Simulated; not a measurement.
`C[O][Mo](=[O])(=[O])[F]` + H–F → `[O]=[Mo](=[O])([F])[F]` + CH₃OH  (ligand exchange at a Mo–O bond)

Computed with an electronic-structure code on PBE0-D4/def2-TZVP structures; ΔE is electronic, products minus reactants. CBS: MP2 limit from def2 TZ/QZ plus the TZ coupled-cluster correction, frozen cores. This one scheme is used for every species. DFT in def2-TZVPP. def2 core potentials past Kr. For Mo outer-core shells are correlated without core-valence functions, which leaves a few kJ/mol of doubt a bond. Each species was taken in one conformer, which may not be the lowest.

CCSD(T)/CBS gives 0.00 eV.

**Question.** Another level gave -0.12 eV. Which?
A. revPBE/def2-TZVPP
B. PBE0-D4/def2-TZVPP
C. PBE0/def2-TZVPP
D. CCSD(T)/def2-TZVPP

**Answer.** C. PBE0 -0.12, PBE0-D4 -0.07, CCSD(T)/def2-TZVPP -0.01, revPBE -0.18 eV.

Largest T1 diagnostic among the species: 0.025, so the coupled-cluster value is less sure than usual.

In def2-TZVPP, CCSD(T) changes the Hartree–Fock value by +0.14 eV (the triples alone add +0.03 eV) and MP2 changes it by +0.18 eV. Leaving LDA and LC-ωPBE aside and taking each functional with its dispersion term where it has one, the values, not all of them listed here, spread over 0.12 eV, from B97M-V to BHLYP-D4. LDA lies +0.11 eV from PBE without D4. The D4 term adds +0.08 eV with B3LYP and +0.05 eV with PBE0; it sums over pairs of atoms, weighted by their polarisabilities, and B3LYP, whose exchange is more repulsive, gets the larger term.

B3LYP here is the variant with VWN-RPA as its local correlation; programs differ in this.

CCSD(T)/CBS has its own doubt, a few kJ/mol and more with outer-core shells, so smaller differences from it don't rank the levels.

Wall-clock times of runs on species here (2 to 9 atoms): PBE0-D4/def2-TZVPP single point (4 runs), 0.15 to 3.7 s each; B97M-V/def2-TZVPP single point (4 runs), 0.45 to 12 s each; PBE0-D4/def2-TZVP relaxation (4 runs), 0.76 to 48 s each; PBE0-D4/def2-TZVP vibrational analysis (4 runs), 1.2 s to 2.7 min each. They ran on 2 to 4 threads of Arm Neoverse V1 (where recorded). Some hosts were shared, so the times are rough. The program was a development build.
